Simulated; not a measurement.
Kinetic energies: the exact non-interacting value of the Kohn-Sham orbitals and orbital-free approximations, in hartree. Species: Ga+ [Ar] 3d10 4s2; Og [Rn] 5f14 6d10 7s2 7p6; Mg2+ [Ne]. Method: non-relativistic Kohn-Sham, exchange-only LDA, spin-polarised, spherical densities, point nucleus; computed with a radial shooting solver on a logarithmic mesh with Libxc functionals. Every spin shell is full or empty, so the densities are truly spherical. Functionals are evaluated on that one density, not self-consistently.

functional          Ga+       Og     Mg2+
exact           1918.90  46303.5  197.471
Thomas-Fermi     1798.6    44415   181.79
TF + vW/9        1902.5    46012   196.38
TF + vW/5        1985.7    47289   208.05
LC94             1917.2    46316   197.59
APBEK            1918.8    46320   197.84
Perdew 92        1902.7    46015   196.40
Thakkar          1908.4    45890   197.37
Pearson          1894.8    45959   193.51
PG1              2268.2    51243   252.95
DePristo-Kress   1915.4    46203   197.40
Ernzerhof        1909.7    46090   198.04

Time and hardware: 3 timed runs behind this took 0.1 to 0.37 s of wall time each, on one thread (processor not recorded).
